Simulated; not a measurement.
Reactions of C$_{2}$H$_{10}$Si$_{3}$, SMILES `C=C([SiH3])[SiH2][SiH3]`.

Computed with an electronic-structure code on PBE0-D4/def2-TZVP structures; ΔE is electronic, products minus reactants. CCSD(T)/CBS adds triple-zeta CCSD(T) − MP2 to the extrapolated MP2 energy (def2 sets, frozen cores). This one scheme is used for every species. Functionals use def2-TZVPP. For Br, Ga, Mg outer-core shells are correlated without core-valence functions, which leaves a few kJ/mol of doubt a bond. Scalar relativity is left out up to krypton. One conformer a species, not always the lowest.

```
                                                                                        reaction  CCSD(T)/CBS(def2) (kJ/mol)
                                 `C=C([SiH3])[SiH2][SiH3]` + H₂S → `[SiH3][SiH2]S` + `C=C[SiH3]`                         -49
           `C=C([SiH3])[SiH2][SiH3]` + `O[CH2][ZnH]` → `[SiH3]O[CH2][ZnH]` + `C=C([SiH3])[SiH3]`                         -93
                                            `C=C([SiH3])[SiH2][SiH3]` → `[SiH3]CC1[SiH2][SiH2]1`                          47
              `C=C([SiH3])[SiH2][SiH3]` + `[OH][Mg][F]` → `[F][Mg][O][SiH3]` + `C=C[SiH2][SiH3]`                           ?
                             `C=C([SiH3])[SiH2][SiH3]` + `C=O` → `O=C[SiH2][SiH3]` + `C=C[SiH3]`                           ?
                                   `C=C([SiH3])[SiH2][SiH3]` + H₂S → `C=C(S)[SiH2][SiH3]` + SiH₄                          41
                                        `C=C([SiH3])[SiH2][SiH3]` → `C=C[SiH2][SiH3]` + `[SiH2]`                         242
           `C=C([SiH3])[SiH2][SiH3]` + `CC1B[SiH2]1` → `[SiH3]C1B[SiH2]1` + `C=C(C)[SiH2][SiH3]`                         -32
                                       `C=C([SiH3])[SiH2][SiH3]` + H₂ → `C=C[SiH2][SiH3]` + SiH₄                         -14
`C=C([SiH3])[SiH2][SiH3]` + `[OH][Ga]([OH])[Br]` → `[OH][Ga]([Br])[O][SiH3]` + `C=C[SiH2][SiH3]`                           ?
```

(1) Fill in the missing values. (Estimate.)

Largest T1 diagnostic: 0.016, for `O=C[SiH2][SiH3]`.

Answers

(1) The calculation gave: `C=C([SiH3])[SiH2][SiH3]` + `[OH][Mg][F]` → `[F][Mg][O][SiH3]` + `C=C[SiH2][SiH3]`: -116.0 kJ/mol; `C=C([SiH3])[SiH2][SiH3]` + `C=O` → `O=C[SiH2][SiH3]` + `C=C[SiH3]`: +24.5 kJ/mol; `C=C([SiH3])[SiH2][SiH3]` + `[OH][Ga]([OH])[Br]` → `[OH][Ga]([Br])[O][SiH3]` + `C=C[SiH2][SiH3]`: -93.2 kJ/mol.

Wall-clock times of runs on species here (2 to 15 atoms): PBE0-D4/def2-TZVPP single point (22 runs), 0.05 to 8.5 s each on 2 to 4 threads, plus one NVIDIA H100 GPU for 2 of the runs; PBE0-D4/def2-TZVP relaxation (22 runs), 0.15 to 82 s each on 2 to 4 threads, plus one NVIDIA H100 GPU for 3 of the runs; CCSD(T)/def2-TZVPP single point (20 runs), 0.1 s to 18 min each on 2 to 4 threads, plus one NVIDIA H100 GPU for 3 of the runs; PBE0-D4/def2-TZVP vibrational analysis (18 runs), 0.15 s to 4.9 min each on 2 to 4 threads, plus one NVIDIA H100 GPU for one of the runs. They ran on various AMD EPYC and Arm Neoverse processors (where recorded). Some hosts and some GPUs were shared with other jobs. The program was a development build.
